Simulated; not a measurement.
Values are calculated unless marked as measured or tabulated.
Er X, configuration [Kr] 4d10 4f10 5s1 5p2 (not the ground configuration).

Level of theory: scalar-relativistic Kohn-Sham, HCTH/407, spin-polarised, spherical densities, finite nucleus; open shells are filled with parallel spins first (spin-orbit coupling, left out, can overturn this in heavy ions); Fermi nuclear charge, rms radius 5.2516 fm (a radial shooting solver on a logarithmic mesh with Libxc functionals).

Energy parts (hartree):
total: -13068.1132
kinetic: 14164.7758
electron-nucleus: -31733.9280
Hartree: 4781.7184
exchange-correlation: -280.6794

Orbitals (lengths in bohr, moments of r in powers of bohr):
orbital  occ.  eigenvalue (hartree)  <1/r>
1s up       1             -2113.236  77.50
1s down     1             -2113.221  77.50
2s up       1             -360.1216  18.05
2s down     1             -360.1096  18.05
2p up       3             -319.3757  16.68
2p down     3             -319.3617  16.68
3s up       1             -85.18298  6.658
3s down     1             -85.08986  6.663
3p up       3             -72.77578  6.222
3p down     3             -72.68156  6.227
3d up       5             -57.22401  5.900
3d down     5             -57.14960  5.905
4s up       1             -21.39640  2.821
4s down     1             -21.21339  2.819
4p up       3             -17.29736  2.585
4p down     3             -17.11454  2.585
4d up       5             -11.79407  2.295
4d down     5             -11.60210  2.299
4f up       7              -5.68731  1.836
4f down     3              -5.46830  1.843
5s up       1              -6.99208  1.193
5s down     0              -6.72356  1.164
5p up       2              -5.81145  1.071
5p down     0              -5.60540  1.020

The highest occupied level is 4f down at -148.80 eV. The configuration is held as typed, so some empty levels lie below it. The spin density at the nucleus is 549.0 e/bohr^3 (1s -0.8, 2s -0.4, 3s -17.1, 4s 6.4, 5s 560.9). The density falls to 0.001 e/bohr^3 at r = 2.43 bohr. Spin moment in Bohr magnetons: 7. The electron density at the nucleus is 9.184e+05 e/bohr^3 (large components only).

Timing: the calculation behind this took 0.26 s of wall time on one thread (processor not recorded).
